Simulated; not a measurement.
Isoelectronic series with 91 electrons, all held in the configuration [Rn] 5f2 6d1 7s2, which need not be the ground one along the series. Calculated with a radial shooting solver on a logarithmic mesh with Libxc functionals: scalar-relativistic Kohn-Sham, PBE, spin-polarised, spherical densities, finite nucleus; open shells are filled with parallel spins first (spin-orbit coupling, left out, can overturn this in heavy ions); Fermi nuclear charge, rms radius of each element as measured or else 0.836 A^(1/3) + 0.57 fm. Total energies (hartree) and orbital eigenvalues (eV):

| ion | E (hartree) | 6d up | 5f up | 7s down |
|---|---|---|---|---|
| Pa | -27190.6171 | -2.6886 | -2.8060 | -3.8023 |
| Np2+ | -28747.1847 | -19.5739 | -28.9683 | -17.8374 |
| Am4+ | -30361.2807 | -42.4633 | -63.5989 | -36.5584 |
| Bk6+ | -32036.6061 | -70.0435 | -104.7922 | -59.1288 |
| Es8+ | -33772.7494 | -101.8130 | -151.8325 | -85.2270 |
| Md10+ | -35572.3489 | -137.4961 | -204.3232 | -114.6947 |
| Lr12+ | -37437.4743 | -176.9188 | -262.0115 | -147.4481 |
| Db14+ | -39371.2467 | -219.9608 | -324.7198 | -183.4514 |
| Bh16+ | -41375.9520 | -266.5361 | -392.3191 | -222.6956 |
| Mt18+ | -43453.8610 | -316.5812 | -464.7116 | -265.1917 |
| Rg20+ | -45609.0829 | -370.0462 | -541.8174 | -310.9767 |
| Mc24+ | -50166.1839 | -487.0922 | -709.9270 | -412.6237 |
| Ts26+ | -52576.4849 | -550.6201 | -800.8349 | -468.6269 |

Time and hardware: 13 timed runs behind this took 0.35 to 0.53 s of wall time each (median 0.5 s), on one thread (processor not recorded).
